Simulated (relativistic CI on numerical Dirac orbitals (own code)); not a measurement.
# One change at a time: Ra²⁷⁺

Base calculation: Dirac-Coulomb-Breit CI, orbitals from a KLI potential per configuration, model QED (radiative potential, 1s self-energy scaled to tabulated hydrogen-like ionisation energies), unscaled Slater integrals.

CI space (outside the closed core [Kr]): 4d10.4f14.5s, 4d10.4f14.5p, 4d10.4f13.5s2, 4d10.4f14.5d, 4d10.4f13.5s.5p, 4d10.4f14.5f, 4d10.4f14.5g, 4d10.4f13.5s.5d, 4d10.4f14.6s, 4d10.4f14.6p, 4d9.4f14.5s2, 4d10.4f13.5s.5f, 4d10.4f13.5s.6s, 4d10.4f14.6d, 4d10.4f13.5s.6p, 4d9.4f14.5s.5p, 4d10.4f14.6f, 4d10.4f14.7s. Double excitations out of closed p, d and f shells are left out; levels of such configurations are missing from the list, as are those of other unlisted configurations, and high levels can miss mixing partners.

Variants: (1) QED terms removed. Shifts of the energy above 4d10.4f14.5s 2S_1/2, in cm⁻¹, for the lowest level and the first level of each name with at least 55 % of one term (blank where a level changes its place among those of its configuration and J or its character, or is not in the variant):

| Level | Base | Δ(1) |
| --- | --- | --- |
| 4d10.4f14.5s 2S_1/2 | 0 | 0 |
| 4d10.4f14.5p 2P°_1/2 | 483905 | +4860 |
| 4d10.4f13.5s2 2F°_7/2 | 829448 | -6100 |
| 4d10.4f13.5s2 2F°_5/2 | 897105 | -6348 |
| 4d10.4f14.5p 2P°_3/2 | 914936 | +4628 |
| 4d10.4f13.5s.5p 4G_5/2 | 1318514 | -1476 |
| 4d10.4f14.5d 2D_3/2 | 1673882 | +5548 |
| 4d10.4f13.5s.5p 4G_11/2 | 1680586 | -1477 |
| 4d10.4f13.5s.5p 2D_3/2 | 1691575 | -1431 |
| 4d10.4f13.5s.5p 4F_9/2 | 1702013 | -1472 |
| 4d10.4f13.5s.5p 4D_1/2 | 1738892 | -1724 |
| 4d10.4f14.5d 2D_5/2 | 1750068 | +3885 |
| 4d10.4f13.5s.5p 2G_9/2 | 1757628 | -1706 |
| 4d10.4f13.5s.5p 2F_5/2 | 1862580 | -1693 |

At this charge energies of transitions that change n are usually good to better than 1 %, and those within a shell (Δn = 0) to a few per cent.

Ionisation energy from the two ground configurations alone: base 873.67 eV; QED terms removed 874.356 eV. The NIST ASD value (theoretical) is 900 eV. The gap of more than 2 % comes from missing correlation, or from a tabulated value that is itself an estimate.

LS names give the leading component of a level, which can be under half, so a name can repeat, a term be missing and a line seem to break the LS rules.

Of two timed runs behind this, the shorter took 1.3 s of wall time and the longer 1.5 s, on one thread of AMD EPYC 7B13 (Zen 3). The hosts were shared with other jobs.
